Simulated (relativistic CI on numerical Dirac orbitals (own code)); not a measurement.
Radial Dirac CI calculation of Te²⁺.

Command:

```sh
python run_levels.py task.json out
```

Input:

```
atom Te  Z=52  charge=2  electrons=50
nucleus A=130  rms_radius_fm=4.7423
hamiltonian dirac-coulomb  breit=off  qed=on  c_scale=2
orbitals kli  potential=per-configuration
slater_scale 1
correlation none
mixing on
grid step=0.0125 r_max=67.1
scf mixing=0.4 start=green max_iterations=150 tolerance=2e-08 node_fill=0.05
configurations
  [Kr] 4d10 5s2 5p2
end
```

Output:

```
SCF 1: [Kr] 4d10 5s2 5p2
 iter      energy (Ha)   residual   last orbital (Ha)
    1     -6643.629958   1.66e+00     -1.34776
    2     -6652.739845   5.62e-01     -1.04687
    3     -6653.749154   1.25e-01     -0.95769
    4     -6653.798037   4.23e-02     -0.97165
    5     -6653.800851   1.24e-02     -0.96516
    6     -6653.800107   3.63e-03     -0.96190
    7     -6653.800451   4.44e-04     -0.96326
    8     -6653.800423   1.24e-04     -0.96324
    9     -6653.800416   3.20e-06     -0.96320
   10     -6653.800416   8.14e-07     -0.96320
   11     -6653.800416   4.73e-09     -0.96320
orbital energies (Ha): 4s -6.5475  4p1/2 -5.0413  4p3/2 -4.9598  4d3/2 -2.4483  4d5/2 -2.4349  5s -1.3022  5p1/2 -0.9719  5p3/2 -0.9632
configuration averages (Ha): Dirac-Coulomb, Breit, QED
  5p2                          -6653.800416    0.000000    2.437294
levels: no., configuration, term, J, E (cm-1), weight
   1 5p2                    3P   0                0.0  1.00
   2 5p2                    3P   1              757.8  1.00
   3 5p2                    3P   2             1974.0  0.99
   4 5p2                    1D   2            12231.1  0.99
   5 5p2                    1S   0            28380.8  1.00
lowest total energy -6651.394008 Ha
end: converged
```

Against the reference input this run has: speed of light × 2, Breit term off. The reference run ends at -6784.338934 Ha with Breit and QED terms. With a changed speed of light or nuclear radius the levels are not those of the real ion, and the QED model is not rescaled.

With so few configurations and no correlation, terms lie too far apart (by 10 to 50 % or more near neutrality), their order can be wrong, and levels of other configurations are missing.
